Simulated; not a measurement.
Reaction (ligand exchange at the Si–F bond): `B[Si](C)(O)F` + NH₃ → `B[Si](C)(N)O` + H–F

Computed with an electronic-structure code on PBE0-D4/def2-TZVP structures; ΔE is electronic, products minus reactants. CCSD(T)/CBS is the MP2 limit (def2-TZVPP, def2-QZVPP) plus CCSD(T) − MP2 in def2-TZVPP, frozen cores. This one scheme is used for every species. DFT in def2-TZVPP. One conformer a species, not always the lowest.

`B[Si](C)(O)F`:

Z-matrix (Å, degrees):
```
Si
C 1 1.860
O 1 1.643 2 112.6
B 1 2.013 2 113.4 3 -120.0
F 1 1.610 2 105.6 3 117.5
H 2 1.094 1 110.5 3 -60.4
H 2 1.092 1 110.9 3 59.7
H 2 1.093 1 111.2 3 -179.7
H 3 0.959 1 118.5 2 62.9
H 4 1.195 1 122.8 2 -110.4
H 4 1.196 1 119.9 2 67.6
```

NH₃:

```xyz
4

N    -0.213   -0.026   -0.183
H     0.095   -0.925    0.167
H     0.591    0.420   -0.606
H    -0.474    0.532    0.621
```

`B[Si](C)(N)O`:

Z-matrix (Å, degrees):
```
Si
C 1 1.869
N 1 1.719 2 105.3
B 1 2.004 2 117.5 3 -116.0
O 1 1.660 2 109.6 3 125.0
H 2 1.095 1 111.5 3 -59.9
H 2 1.093 1 111.1 3 60.4
H 2 1.093 1 110.7 3 -179.7
H 3 1.006 1 122.4 2 -178.2
H 3 1.006 1 123.3 2 20.0
H 4 1.199 1 119.8 2 176.5
H 4 1.198 1 123.7 2 0.4
H 5 0.959 1 117.8 2 -44.1
```

H–F:

Z-matrix (Å, degrees):
```
F
H 1 0.920
```

CCSD(T)/CBS gives +89.3 kJ/mol.

Question: Another level gave +96.7 kJ/mol. Which?
A. PBE-D4/def2-TZVPP
B. ωB97M-V/def2-TZVPP
C. BHLYP-D4/def2-TZVPP
D. PBE/def2-TZVPP

Answer: C. BHLYP-D4 96.7, PBE-D4 83.8, ωB97M-V 92.4, PBE 88.2 kJ/mol.

Largest T1 diagnostic among the species: 0.011.

At CCSD(T), def2-SVP lies +3.6 kJ/mol from the extrapolated value and def2-TZVPP +1.2 kJ/mol. Leaving LDA and LC-ωPBE aside and taking each functional with its dispersion term where it has one, the values, not all of them listed here, spread over 19.0 kJ/mol, from revPBE-D4 to B97M-V. LDA lies −8.9 kJ/mol from PBE without D4.

CCSD(T)/CBS has its own doubt, a few kJ/mol and more with outer-core shells, so smaller differences from it don't rank the levels.

Wall times of runs on species here (2 to 13 atoms): revPBE-D4/def2-TZVPP single point (4 runs), 0.15 to 3.3 s each; LC-wPBE/def2-TZVPP single point (3 runs), 0.75 to 4.1 s each; wB97M-V/def2-TZVPP single point (4 runs), 0.55 to 16 s each; CCSD(T)/def2-TZVPP single point (4 runs), 0.25 s to 3.3 min each. They ran on 2 to 4 threads of various AMD EPYC and Arm Neoverse processors (where recorded). Some hosts were shared with other jobs. The program was a development build.
